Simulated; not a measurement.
Compare A (`C[SiH]([SiH3])[SeH]`) with its isomer B (`[SiH3]C[Se][SiH3]`).

Calculated with an electronic-structure code (gas phase, PBE0-D4/def2-TZVP geometries, no zero-point term in ΔE). CCSD(T)/CBS adds triple-zeta CCSD(T) − MP2 to the extrapolated MP2 energy (def2 sets, frozen cores). Functionals use def2-TZVPP. B3LYP here is the variant with VWN-RPA as its local correlation; programs differ in this. For Se outer-core shells are correlated without core-valence functions, which leaves a few kJ/mol of doubt a bond. Scalar relativity is left out up to krypton. One conformer a species, not always the lowest.

A:

Z-matrix (Å, degrees):
```
C
Si 1 1.871
H 1 1.092 2 110.7
H 1 1.093 2 110.1 3 119.6
H 1 1.092 2 110.9 3 -120.5
Si 2 2.338 1 112.8 3 177.6
Se 2 2.294 1 105.8 3 59.2
H 2 1.490 1 110.0 3 -59.3
H 6 1.488 2 109.6 1 -53.4
H 6 1.490 2 111.7 1 67.1
H 6 1.488 2 109.6 1 -172.7
H 7 1.469 2 93.5 1 175.8
```

B:

```xyz
12

Si    1.529    0.750   -0.832
C    -0.341    0.712   -0.982
Se   -1.188    0.991    0.777
Si   -1.157   -1.165    1.485
H     2.159    0.539   -2.166
H     1.950    2.070   -0.300
H     1.983   -0.324    0.087
H    -0.717   -0.217   -1.414
H    -0.702    1.531   -1.606
H    -1.900   -1.172    2.769
H    -1.835   -2.034    0.487
H     0.220   -1.679    1.694
```

Question: Which is lower in electronic energy at CCSD(T)/CBS, and by how much? (An estimate is asked.)

Answer: Computed: A, by 58.3 kJ/mol.

Question: Give E(B) − E(A) in kJ/mol with B3LYP-D4, B2PLYP, PBE-D4, HF/def2-TZVPP, PBE0-D4, ωB97M-V, CCSD(T)/def2-TZVPP. (An estimate is asked.)

Answer: the program gave: B3LYP-D4 59.8, B2PLYP 57.6, PBE-D4 69.8, HF/def2-TZVPP 53.8, PBE0-D4 69.5, ωB97M-V 57.4, CCSD(T)/def2-TZVPP 56.8. None reverses the order clearly.

Largest T1 diagnostic: 0.010.

Wall times of runs on species here (12 atoms): PBE-D4/def2-TZVPP single point (2 runs), 2.7 to 3.2 s each; PBE0-D4/def2-TZVPP single point (2 runs), 4.4 to 4.9 s each; B3LYP-D4/def2-TZVPP single point (2 runs), 6.5 to 7.5 s each; wB97M-V/def2-TZVPP single point (2 runs), 14 to 17 s each; PBE0-D4/def2-TZVP relaxation (2 runs), 26 to 38 s each; CCSD(T)/def2-TZVPP single point (2 runs), 3.4 to 5.2 min each. They ran on 4 threads of AMD EPYC 7B13 or Arm Neoverse V1. The hosts were shared with other jobs. The program was a development build.
